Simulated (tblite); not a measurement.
Species: C₄H₁₁FO₂Si.
Z-matrix (Å and degrees, GFN2-xTB geometry), rows numbered from 1:
```
C 
C   1  1.5277
Si  2  1.8896  1  113.74
F   3  1.6283  2  108.07  1   177.12
O   3  1.6201  2  116.90  1    58.18
C   5  1.4055  3  129.04  2    62.39
O   3  1.6050  2  107.12  1   -64.09
C   7  1.4067  3  130.01  2   178.27
H   1  1.0875  2  110.77  3   -58.98
H   1  1.0886  2  110.67  3  -179.31
H   1  1.0862  2  110.12  3    60.55
H   2  1.0916  1  109.03  3   121.76
H   2  1.0896  1  108.80  3  -122.85
H   6  1.0913  5  110.73  3    54.28
H   6  1.0919  5  110.53  3   -66.58
H   6  1.0900  5  107.51  3   174.04
H   8  1.0904  7  110.56  3   -56.87
H   8  1.0911  7  110.32  3    63.84
H   8  1.0900  7  107.41  3  -176.70
```

Computed values, GFN2-xTB/tblite, gas phase, harmonic and unscaled. This tight-binding method is rough: wavenumbers can miss measured ones by several per cent, in bad cases by 10 to 20. One conformer, not necessarily the lowest.

Harmonic wavenumbers (cm⁻¹): 31.3, 56.9, 72.6, 88.2, 94.7, 101.8, 134.4, 143.5, 209.4, 236.2, 246.2, 293.3, 350.4, 384.9, 633.1, 721.9, 781.1, 811.5, 838.6, 993.6, 1029.3, 1080.2, 1122.0, 1130.2, 1132.1, 1134.8, 1154.6, 1163.2, 1241.8, 1308.4, 1403.3, 1410.4, 1414.9, 1469.8, 1473.7, 1478.9, 1480.0, 1486.0, 1505.5, 1509.2, 2959.7, 2969.5, 2973.1, 2974.6, 2980.7, 2991.9, 2995.2, 3002.7, 3018.5, 3033.1, 3051.8.

A = 1635, B = 1470, C = 1114 MHz; mass 138.051 u (most abundant isotopes); point group C1, symmetry number 1.

Q: What is the zero-point energy?

A: Half the sum of the wavenumbers: 33151 cm⁻¹ = 94.78 kcal/mol.

Q: Give the ideal-gas entropy at 400 K and 1 bar in the rigid-rotor, harmonic-oscillator model (classical rotation).

A: Translation 42.17, rotation 30.05, vibration 52.94: S = 125.2 cal/(mol K).

Q: And Cp and H(400 K) − H(0)?

A: Cp = 49.47 cal/(mol K), of which vibrations give 41.53 (their classical limit is 51 R = 101.3); H(400 K) − H(0) = 12.93 kcal/mol without the zero-point energy, 9.75 from vibrations.

Q: Which modes carry the vibrational entropy at 400 K?

A: 31.3 cm⁻¹: 6.33; 56.9 cm⁻¹: 5.14; 72.6 cm⁻¹: 4.66; 88.2 cm⁻¹: 4.28; 94.7 cm⁻¹: 4.14; 101.8 cm⁻¹: 3.99 cal/(mol K); the other 45 give 24.39 together.

Q: How do the functions run with temperature in this model?

A: 
| T (K) | S (cal/(mol K)) | Cp (cal/(mol K)) | H − H(0) (kcal/mol) | G − H(0) (kcal/mol) | ln q(vib) |
| --- | --- | --- | --- | --- | --- |
| 150 | 88.1 | 29.9 | 3.08 | -10.12 | 5.55 |
| 250 | 105.0 | 37.2 | 6.44 | -19.82 | 9.43 |
| 298.15 | 111.9 | 41.1 | 8.32 | -25.04 | 11.10 |
| 600 | 148.0 | 63.7 | 24.32 | -64.51 | 20.14 |
| 900 | 176.8 | 78.1 | 45.75 | -113.38 | 27.81 |

q(vib) and H(0) count from the zero-point level.

Q: Blend soft modes into free rotors: weight 1/[1 + (100 cm⁻¹/ν̃)⁴] for the oscillator and the rest for a rotor with moment μB/(μ + B), μ = h/(8π²ν), B = 10⁻⁴⁴ kg m². What vibrational entropy results?

A: 46.88 cal/(mol K) in place of 52.94, which changes −T·S at 400 K by +2.42 kcal/mol.

Q: What must be added to the electronic energy to get the Gibbs energy at 400 K and 1 bar?

A: ZPE + [H(400 K) − H(0)] − T·S = 94.78 + 12.93 − 50.06 = 57.65 kcal/mol.

Hindered rotation and anharmonicity are outside this model. Other conformers, if any are populated, would add a mixing term that is left out. The structure is chiral; the term R ln 2 for an equal mix with its mirror image is left out.

On an Arm Neoverse V1 with one thread, no GPU, shared host with 32 logical CPUs at a one-minute load of 24, this took 0.73 s of wall time. This covers the Hessian and the dipole derivatives.
